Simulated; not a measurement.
Harmonic frequencies (cm⁻¹) at PBE0-D4/def2-TZVP from the program: 29, 123, 137, 184, 285, 320, 374, 422, 529, 588, 745, 800, 860, 1025, 1177, 1179, 1206, 1231, 1267, 1390, 1478, 1481, 1489, 1877, 3075, 3157, 3195.

Q: Which molecule is it?
A. `COC(=O)C(F)(F)F`
B. `C#CNC`
C. `C=CCC=C`
D. `CS(=O)(=O)O`

A: A.

Wall times of runs on species here: PBE0-D4/def2-TZVP vibrational analysis (4 runs), 76 s to 2.6 min each. They ran on 2 to 4 threads of AMD EPYC 7R13 or AMD EPYC 7R43 (where recorded), plus one NVIDIA H100 GPU for one of the runs. Some shared hosts and GPUs; development build.
